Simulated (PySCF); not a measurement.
Several orderings of computed values.

Each SMILES stands for a single optimised conformer of the isolated species, non-relativistic unless stated; the electronic structure was computed with PySCF and density fitting.

Dipoles, sizes and rotational constants follow the conformer. The torsions of the flexible species, by atom-mapped SMILES:
- `[CH3:1][C@@H:2]([Cl:3])[CH2:4][SiH2:5][F:6]`: C1–C2–C4–Si5 -169°, C2–C4–Si5–F6 -156°
- `[SiH3:1][O:2][c:3]1[cH:4][n:5][cH:6][nH:7]1`: Si1–O2–C3–C4 0°
- `[CH3:1][C@H:2]([F:3])[S:4](=[O:5])(=[O:6])[Cl:7]`: C1–C2–S4–O5 176°
- `[SiH3:1][CH2:2][c:3]1[cH:4][cH:5][nH+:6][cH:7][cH:8]1`: Si1–C2–C3–C4 -89°

(1) Rank by dipole moment, highest first (PBE0/def2-SVPD at GFN2-xTB geometries).
A. `[SiH2](F)C[C@@H](C)Cl`
B. `[SiH2]1[SiH2][SiH2][SiH2][SiH2]1`
C. `[SiH3]Oc1cnc[nH]1`
D. `C[C@H](F)S(=O)(=O)Cl`

(2) Rank by lowest triplet excitation (Tamm–Dancoff), highest first (TDA PBE0/def2-SVPD at GFN2-xTB geometries).
A. `[SiH3]Cc1cc[nH+]cc1`
B. `C[C@@H](Cl)C[SiH2]F`
C. `[SiH3]Oc1cnc[nH]1`
D. `C[C@H](F)S(=O)(=O)Cl`
E. `[SiH2]1[SiH2][SiH2][SiH2][SiH2]1`

(3) Give the two extremes of that set in kJ/mol.

(4) Rank by lowest singlet excitation, highest first (TDDFT PBE0/def2-SVPD at GFN2-xTB geometries).
A. `[SiH3]Oc1cnc[nH]1`
B. `c1[nH+]ccc(C[SiH3])c1`
C. `C[C@@H](Cl)C[SiH2]F`
D. `O=S([C@H](C)F)(=O)Cl`

(5) Give the two extremes of that set as wavelengths.

(6) Rank by HOMO energy, highest first (PBE0/def2-SVPD at GFN2-xTB geometries).
A. `[nH]1cncc1O[SiH3]`
B. `[SiH3]CC1=CC=[NH+]C=C1`
C. `[SiH2]1[SiH2][SiH2][SiH2][SiH2]1`
D. `C[C@H](F)S(=O)(=O)Cl`
E. `C[C@@H](Cl)C[SiH2]F`

(7) By how much do the two ends of that ranking differ?

(8) Rank by HOMO–LUMO gap, highest first (PBE0/def2-SVPD at GFN2-xTB geometries).
A. `[SiH2]1[SiH2][SiH2][SiH2][SiH2]1`
B. `[SiH3]Oc1cnc[nH]1`
C. `F[SiH2]C[C@H](Cl)C`
D. `C[C@H](F)S(=O)(=O)Cl`
E. `[SiH3]Cc1cc[nH+]cc1`

(9) By how much do the two ends of that ranking differ?

(10) Rank by static isotropic polarisability, lowest first (PBE0/def2-SVPD at GFN2-xTB geometries).
A. `C[C@@H](Cl)C[SiH2]F`
B. `[SiH3]Cc1cc[nH+]cc1`
C. `[SiH2]1[SiH2][SiH2][SiH2][SiH2]1`
D. `C[C@H](F)S(=O)(=O)Cl`

(11) Give the two extremes of that set as polarisability volumes in Å³.

Answers

(1) D (3.86 D), C (3.27 D), A (2.34 D), B (0.00 D).

(2) B (6.66 eV), D (5.24 eV), E (4.75 eV), C (4.46 eV), A (3.90 eV).

(3) `[SiH3]Cc1cc[nH+]cc1`: 376 kJ/mol; `C[C@@H](Cl)C[SiH2]F`: 643 kJ/mol.

(4) C (7.26 eV), D (5.89 eV), B (5.13 eV), A (5.00 eV).

(5) `[SiH3]Oc1cnc[nH]1`: 248 nm; `C[C@@H](Cl)C[SiH2]F`: 171 nm.

(6) A (-6.21 eV), C (-7.92 eV), E (-8.67 eV), D (-9.33 eV), B (-12.13 eV).

(7) By 5.92 eV, between `[SiH3]Oc1cnc[nH]1` and `[SiH3]Cc1cc[nH+]cc1`.

(8) C (8.79 eV), D (7.50 eV), A (6.31 eV), B (6.08 eV), E (5.79 eV).

(9) By 3.00 eV, between `C[C@@H](Cl)C[SiH2]F` and `[SiH3]Cc1cc[nH+]cc1`.

(10) D (66.6 au), A (75.5 au), B (99.2 au), C (146.3 au).

(11) `C[C@H](F)S(=O)(=O)Cl`: 9.87 Å³; `[SiH2]1[SiH2][SiH2][SiH2][SiH2]1`: 21.68 Å³.

Run times: 5 timed runs behind this (TDDFT PBE0/def2-SVPD; inputs of 11 to 18 atoms) took 25 to 74 s of wall time each (median 35 s), on one thread of various Arm Neoverse and Intel Xeon processors (where recorded). Some hosts were shared with other jobs, which can slow a run.
